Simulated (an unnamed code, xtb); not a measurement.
One start relaxed at several levels (xtb for GFN2-xTB, else the unnamed code in def2-TZVP; correlated levels with the program's default frozen cores; the unnamed code runs restricted): GeH2(SiH3)2, start shape: trigonal monopyramidal, Si at the apex.

```xyz
11

Ge    -0.2490    -1.2164    -0.1028
Si     0.4392     0.2426     1.4329
H      0.6655    -0.4602     2.7156
H      1.7024     0.8712     0.9860
H     -0.5922     1.2875     1.6189
Si    -0.3666     0.4222    -1.6068
H      0.0385     1.6995    -0.9785
H      0.5391     0.1205    -2.7378
H     -1.7555     0.5368    -2.1049
H     -1.4080    -1.5346     0.7190
H      0.9867    -1.9691     0.0585
```
Charge 0, spin multiplicity 1.

MP2 started from a stationary point reached with PBE/def2-TZVP. The start has about Cs symmetry, which a relaxation tends to keep; saddle points are then followed down their imaginary modes, and whether a run stops on one can hang on numerical noise. Bonds are judged by distance (1.2 times the sum of covalent radii, 1.32 for bridging hydrogen, 1.5 where pieces are held stiffly; atoms across a flat four-ring of two O, N, S or halogen bridges, and doubly bridged s-block atoms, are not joined).

```
level           first stationary point  lowering from it (kcal/mol)                                                   final structure  point group  Ge–Si bonds (Å)  Ge–H bonds (Å)  Si–H bonds (Å)  lowest mode (cm⁻¹)  rough cost (core-s, shared machine)
--------  ----------------------------  ---------------------------  ----------------------------------------------------------------  -----------  ---------------  --------------  --------------  ------------------  -----------------------------------
GFN2-xTB  first-order saddle, 40i cm⁻¹                          0.1  same bonds, four-coordinate with largest angles of 123° and 108°           C1            2.343           1.519  1.463 to 1.465                  40                                    -
PBE       first-order saddle, 83i cm⁻¹                          0.7                                           same bonds, tetrahedral          C2v            2.392           1.552           1.496                  77                                  500
PBE0      first-order saddle, 86i cm⁻¹                          0.7                                           same bonds, tetrahedral          C2v            2.381           1.541           1.487                  79                                  900
MP2       first-order saddle, 92i cm⁻¹                          0.8                                           same bonds, tetrahedral          C2v                …               …               …                  83      2000 (from a pre-relaxed start)
```

**Question.** Estimate the withheld MP2 entries.

**Answer.** 
- MP2, Ge–Si bonds (Å): 2.374
- MP2, Ge–H bonds (Å): 1.532
- MP2, Si–H bonds (Å): 1.479 to 1.480
